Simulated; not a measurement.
Reaction (redistribution): `[GeH3][SiH2][SiH2][SiH2][GeH3]` + `FBC[SiH3]` → `FB[CH2][GeH3]` + `[SiH3][SiH2][SiH2][SiH2][GeH3]`

Program: an electronic-structure code. Geometries: PBE0-D4/def2-TZVP. ΔE: electronic, gas phase. CBS: MP2 limit from def2 TZ/QZ plus the TZ coupled-cluster correction, frozen cores. Functionals use def2-TZVPP. For Ge outer-core shells are correlated without core-valence functions, which leaves a few kJ/mol of doubt a bond. Scalar relativity is left out up to krypton. Each species was taken in one conformer, which may not be the lowest.

```
             level  ΔE (kJ/mol)
           BLYP-D4         25.3
        r2SCAN0-D4         27.0
             BHLYP         27.3
CCSD(T)/def2-TZVPP         23.7
```

Question: What does CCSD(T)/CBS give? (Best estimate.)

Answer: The calculation gave: +25.0 kJ/mol. The listed levels differ from it by 0.3, 2.0, 2.3, -1.3 kJ/mol.

Largest T1 diagnostic among the species: 0.013.

Leaving LDA and LC-ωPBE aside and taking each functional with its dispersion term where it has one, the values, not all of them listed here, spread over 6.7 kJ/mol, from revPBE-D4 to ωB97M-V.

CCSD(T)/CBS has its own doubt, a few kJ/mol and more with outer-core shells, so smaller differences from it don't rank the levels.

Wall-clock times of runs on species here: PBE0-D4/def2-TZVP vibrational analysis (2 runs), 2.4 to 2.5 min each. They ran on 2 to 4 threads of Arm Neoverse V1 or virtual AMD Turin. Shared hosts; development build.
